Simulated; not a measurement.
Species: Bk89+. Configuration: [He] 2s2 2p4.

All-electron calculation, scalar-relativistic Kohn-Sham, r2SCAN, spin-polarised, spherical densities, finite nucleus; open shells are filled with parallel spins first (spin-orbit coupling, left out, can overturn this in heavy ions); meta-GGA in the generalised Kohn-Sham scheme; Fermi nuclear charge, rms radius 5.82 fm (estimated from 0.836 A^(1/3) + 0.57 fm). Program: a radial shooting solver on a logarithmic mesh with Libxc functionals.

Energy parts (hartree):
part                       energy
total                 -18288.3992
kinetic                23944.0598
electron-nucleus      -42856.7519
Hartree                  788.3878
exchange-correlation    -164.0949

Orbitals (lengths in bohr, moments of r in powers of bohr; r(90%) holds 90 % of the orbital's charge):
orbital  occ.  eigenvalue (hartree)  r(90%)      <r^2>
1s up       1             -5253.521  0.0234  0.0002239
1s down     1             -5251.121  0.0234  0.0002237
2s up       1             -1290.535  0.0809   0.003193
2s down     1             -1286.985  0.0810   0.003200
2p up       3             -1120.736  0.0793   0.002886
2p down     1             -1116.562  0.0794   0.002896

The highest occupied level is 2p down at -30383 eV. Spin moment in Bohr magnetons: 2. For comparison, the ionisation energy in NIST's Atomic Spectra Database is 29300 eV (theoretical). In exact Kohn-Sham theory the highest level is minus the ionisation energy, but local and semilocal functionals leave it too shallow, through self-interaction and a potential that decays too fast; potentials with the right tail come closer. The density falls to 0.001 e/bohr^3 at r = 0.23 bohr. The spin density at the nucleus is -1047 e/bohr^3 (1s -3528, 2s 2481). Summed over all electrons, <r^2> = 0.01839 bohr^2, which gives a Langevin (diamagnetic) susceptibility term of -0.0146 x 10^-6 cm^3/mol. The electron density at the nucleus is 1.017e+07 e/bohr^3 (large components only).

Time and hardware: the run behind this took 0.08 s of wall time on one thread (processor not recorded).
